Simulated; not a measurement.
The numbers below are computed, except where a source is named.
All-electron atom: Db3+ in [Xe] 4f14 5d10 5f14 6s1 6p6 6d3 (not the ground configuration). Level of theory: scalar-relativistic Kohn-Sham, PBE, spin-unpolarised, spherical densities, finite nucleus; Fermi nuclear charge, rms radius 5.96 fm (estimated from 0.836 A^(1/3) + 0.57 fm) (a radial shooting solver on a logarithmic mesh with Libxc functionals).

Normalised radial functions P(r) = r R(r), r in bohr:

r	5p	5d
0.001058	0.0110	0.0001
0.001457	0.0179	0.0002
0.001991	0.0288	0.0003
0.002742	0.0466	0.0008
0.003776	0.0746	0.0018
0.005158	0.1161	0.0040
0.007103	0.1780	0.0090
0.009782	0.2624	0.0199
0.01336	0.3611	0.0421
0.0184	0.4555	0.0870
0.02534	0.4881	0.1690
0.03462	0.3798	0.2966
0.04768	0.0608	0.4639
0.06566	-0.3970	0.5917
0.08971	-0.6678	0.5232
0.1235	-0.3498	0.1059
0.1701	0.5012	-0.5350
0.2324	0.9383	-0.8291
0.3201	0.1433	-0.2585
0.4373	-1.1638	0.8265
0.6022	-1.5541	1.4348
0.8293	-0.8976	1.1068
1.133	-0.2691	0.4905
1.56	-0.0372	0.1195
2.149	-0.0020	0.0146
2.935	0.0000	0.0008
4.042	0.0000	0.0000
5.567	0.0000	0.0000
7.605	0.0000	0.0000
10.47	0.0000	0.0000

5p: eigenvalue -386.29 eV, 3 radial nodes at r = 0.0499, 0.142, 0.331 bohr, <r> = 0.589 bohr, 90 % of the charge inside 0.835 bohr. 5d: eigenvalue -213.42 eV, 2 radial nodes at r = 0.131, 0.346 bohr, <r> = 0.674 bohr, 90 % of the charge inside 0.975 bohr.

Time and hardware: the run behind this took 0.25 s (wall time) on one thread (processor not recorded).
